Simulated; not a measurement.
`BCC#CF` and `[CH3][GeH2][C]#CF` differ in one atom or group.

PBE0-D4/def2-TZVP geometries, multiplicity 1.

Scalar relativity is left out up to krypton.

```tsv
property	`BCC#CF`
LUMO energy (PBE/def2-TZVPP) / eV	-2.64
HOMO–LUMO gap (PBE/def2-TZVPP) / eV	3.54
size of the dipole moment (PBE/def2-TZVPP) / D	1.12
size of the dipole moment (ωB97M-V/def2-TZVPP) / D	1.26
LUMO energy (B3LYP/def2-TZVPP) / eV	-1.86
zero-point energy (PBE0-D4/def2-TZVP) / kJ/mol	155.1
```

Task: Give the same properties after the change, and the shifts. (Best estimate.)

Result: the program gave:
| property | `[CH3][GeH2][C]#CF` | shift |
| --- | --- | --- |
| LUMO energy (PBE/def2-TZVPP) / eV | -0.36 | 2.28 |
| HOMO–LUMO gap (PBE/def2-TZVPP) / eV | 6.24 | 2.70 |
| size of the dipole moment (PBE/def2-TZVPP) / D | 0.99 | -0.13 |
| size of the dipole moment (ωB97M-V/def2-TZVPP) / D | 1.07 | -0.19 |
| LUMO energy (B3LYP/def2-TZVPP) / eV | 0.23 | 2.09 |
| zero-point energy (PBE0-D4/def2-TZVP) / kJ/mol | 169.7 | 14.6 |

With PBE0 the HOMO falls by 0.40 eV and the LUMO rises by 2.10 eV, so the gap widens by about 2.50 eV. PBE moves the HOMO by -0.41 eV and ωB97M-V by -0.38 eV. The zero-point energy changes by 14.6 kJ/mol with +3 modes. Dipoles are sizes alone; their direction can turn.

B3LYP here is the variant with VWN-RPA as its local correlation; programs differ in this.

Positive LUMOs are unbound, so they and the gaps depend on the basis.

Wall times of runs on species here (9 to 10 atoms): PBE0-D4/def2-TZVPP single point (2 runs), 1.6 to 2.8 s each; B97M-V/def2-TZVPP single point (2 runs), 3.4 to 10 s each; PBE0-D4/def2-TZVP relaxation (2 runs), 13 to 30 s each; PBE0-D4/def2-TZVP vibrational analysis (2 runs), 80 s to 1.9 min each. They ran on 2 to 4 threads of Arm Neoverse V2 or Intel Xeon 6975P-C. The hosts were shared, so the times are rough. The program was a development build.
